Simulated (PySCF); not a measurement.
CH8ClNSi2, SMILES C[SiH2]N[SiH2]Cl. Heavy atoms are numbered as in [SiH2:1]([Cl:2])[NH:3][SiH2:4][CH3:5]. Hydrogens are named by the atom that carries them.

Geometry: B3LYP-D3(BJ)/def2-SVP. This is a generated structure with no PubChem entry under its InChIKey; it may be hypothetical. The values are those of a single conformer.

Method: PBE/def2-TZVP (PySCF).

ESP charges are fitted to the potential on shells at 1.4 to 2.0 van der Waals radii. Atomic charges (e), one atom of each kind:

```csv
atom,Mulliken,ESP fit,meta-Löwdin,IAO
Si1 (SiH2),0.34,0.14,0.72,0.86
Cl2,-0.25,-0.15,-0.32,-0.34
N3 (NH),-0.43,-0.57,-0.77,-0.91
Si4 (SiH2),0.29,0.61,0.71,0.87
C5 (CH3),-0.49,-0.61,-0.60,-0.74
H on Si1,-0.02,0.01,-0.10,-0.13
H on N3,0.22,0.33,0.25,0.28
H on Si4,-0.04,-0.13,-0.11,-0.14
H on C5,0.14,0.17,0.14,0.17
```

Computed Mayer and Wiberg (Löwdin basis) orders of the bonds:
```json
[
 {"bond": "Si1–Cl2", "Mayer": "1.14", "Wiberg": "1.78"},
 {"bond": "Si1–N3", "Mayer": "1.22", "Wiberg": "1.50"},
 {"bond": "N3–Si4", "Mayer": "1.08", "Wiberg": "1.35"},
 {"bond": "Si4–C5", "Mayer": "1.03", "Wiberg": "1.25"}
]
```
